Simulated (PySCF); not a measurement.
**Electronic structure of At⁺ (astatine, charge +1) at the UHF level**

Configuration: [Xe] 4f14 5d10 6s2 6p4, high-spin 3P determinant. All numbers are calculated (PySCF 2.14, scalar relativity through the core potential, in aug-cc-pVDZ-PP with ECP60MDF (5s4p3d, 32 functions)).

```json
{
  "Total energy": "-261.022562 hartree",
  "One-electron energy": "-446.4051 hartree",
  "Hartree (Coulomb) energy": "203.4956 hartree",
  "Exchange energy": "-18.1131 hartree",
  "⟨S²⟩": "2.0059",
  "⟨L²⟩": "2.015",
  "Sum of ⟨r⟩": "32.36 bohr",
  "Sum of ⟨r²⟩": "58.13 bohr²",
  "Traceless quadrupole moment −½Σ⟨3z² − r²⟩ along its main axis": "-3.04 e·bohr²",
  "Time after the integrals": "0.11 s of wall time on 1 thread of Neoverse-V1 (shared host)"
}
```

```csv
shell,electrons,mean orbital energy (eV),spread (eV),"rms radius, mean of both spins (bohr)"
5s α,1,-221.80,0,0.851
5s β,1,-221.32,0,0.851
5p α,3,-148.01,0.735,0.960
5p β,3,-147.61,0.247,0.960
5d α,5,-58.808,0.845,1.20
5d β,5,-58.372,0.505,1.20
6s α,1,-35.942,0,2.09
6s β,1,-31.323,0,2.09
6p α,3,-19.329,1.499,2.65
6p β,1,-17.153,0,2.65
```

Energies and moments cover only the electrons outside the core potential. Spin-orbit coupling is strong in this species (close to jj coupling), so the high-spin LS determinant is a model state, not a physical level.
